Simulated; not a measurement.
```yaml
crystal:
  periodic: [false, false, false]
  atoms:
    - {symbol: Al, position_ang: [0.070914, -2.042051, 1.599833]}
    - {symbol: N, position_ang: [-0.581140, -1.153906, 0.107678]}
    - {symbol: C, position_ang: [-0.262278, 0.024706, -0.357001]}
    - {symbol: Al, position_ang: [-0.452519, 1.573629, -1.743742]}
    - {symbol: C, position_ang: [0.757199, 0.919509, 0.281151]}
    - {symbol: O, position_ang: [0.779171, 2.048888, -0.525011]}
    - {symbol: H, position_ang: [1.166137, -1.324921, 2.462977]}
    - {symbol: H, position_ang: [-0.586503, -3.455559, 1.812849]}
    - {symbol: H, position_ang: [-1.290153, -1.621995, -0.450174]}
    - {symbol: H, position_ang: [0.086133, 1.152754, -3.191336]}
    - {symbol: H, position_ang: [-1.880133, 2.291573, -1.647326]}
    - {symbol: H, position_ang: [1.739026, 0.409739, 0.336136]}
    - {symbol: H, position_ang: [0.474643, 1.142934, 1.328564]}
basis:
  gaussian: {orbitals: def2-TZVPP}
magnetization: {spin_polarized: true, initial_magnetization: 2}
hamiltonian: {xc: {name: PBEsol}}
scf: {lower_state_search: off}
```

```sh
$ dft run in.yaml --threads 4 --pin off --events-out ev --progress --plain --max-ram 10444MiB
```

It prints (some lines left out):

```
Functional definition: PBEsol
1617 factors; their error is unknown
mean field evaluation 1: about -18834.4258 eV, gradient 6.6e1 eV
mean field evaluation 2: about -18537.3010 eV, gradient 2.1e2 eV
mean field evaluation 4: about -18841.8056 eV, gradient 5.7e1 eV
mean field evaluation 8: about -18855.9624 eV, gradient 7.3e0 eV
mean field evaluation 16: about -18856.2224 eV, gradient 1.1e0 eV
mean field -18856.21685699 eV, -692.9531882916 hartree, gradient 2.7e-6 eV, S^2 2.007150; 0 other end points of the search recorded, 0 dependent functions left out
reference -18856.21691973 eV, -692.9531905971 hartree; 31, 29 occupied and 275, 277 virtual orbitals, 1617 factors
Total energy: -18856.21691973 eV, -692.9531905971 hartree
Checks for a lower state left out: stability, starts, cluster_reference, orbital_swaps, neighbouring_geometries, increment
```

It took 3.4 s on 4 threads of an Intel Xeon 6975P-C on a shared host, with 0.53 GiB of host memory at the peak.
